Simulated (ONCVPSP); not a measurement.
**An odd input for ONCVPSP 4.0.1 (carbon (C))**

Command:

```bash
oncvpsp.x < C.dat > C.out
```

Input:

```
# ATOM AND REFERENCE CONFIGURATION
# atsym  z   nc   nv     iexc    psfile
  C 6.00    1    2        4      upf
#
#   n    l    f
    1    0    2.00
    2    0    2.00
    2    1    2.00
#
# PSEUDOPOTENTIAL AND OPTIMIZATION
# lmax
    2
#
#   l,   rc,      ep,       ncon, nbas, qcut
    0    0.90    0.00    4    8    6.80
    1    2.15    0.00    2    7    7.50
    2    2.20    0.14    4    8    4.80
#
# LOCAL POTENTIAL
# lloc, lpopt,  rc(5),   dvloc0
    4    5    0.65    0.00
#
# VANDERBILT-KLEINMAN-BYLANDER PROJECTORs
# l, nproj, debl
    0    2    2.00
    1    2    1.90
    2    2    1.80
#
# MODEL CORE CHARGE
# icmod, fcfact, rcfact
    0    0.00    0.00
#
# LOG DERIVATIVE ANALYSIS
# epsh1, epsh2, depsh
   -2.00    5.00    0.02
#
# OUTPUT GRID
# rlmax, drl
    6.00    0.01
#
# TEST CONFIGURATIONS
# ncnf
    4
# nvcnf
#   n    l    f
    2
    2    0    2.00
    2    1    1.00
#
    2
    2    0    2.00
    2    1    0.00
#
    2
    2    0    1.00
    2    1    0.00
#
    2
    2    0    1.00
    2    1    2.00
#
```

This is an input that runs to its end, with one change: ncon of l = 1 set to 2. The unchanged file is no sound one. Note: ghosts flagged at negative energy: p at -68.5 eV, d at -456.8 eV; GHOST(+) flagged for s at 254.4 eV. A true bound ghost makes a file unfit for plane-wave use.

**Question.** How does the run end?

**Answer.** The program refuses the input: "test_data: must have 3 <= ncon <= 5, l= 1".

```
ONCVPSP  (Optimized Norm-Conservinng Vanderbilt PSeudopotential)
scalar-relativistic version 4.0.1

test_data: must have 3 <= ncon <= 5, l=   1
ERROR: test_data found   1 ERROR; stopping
```
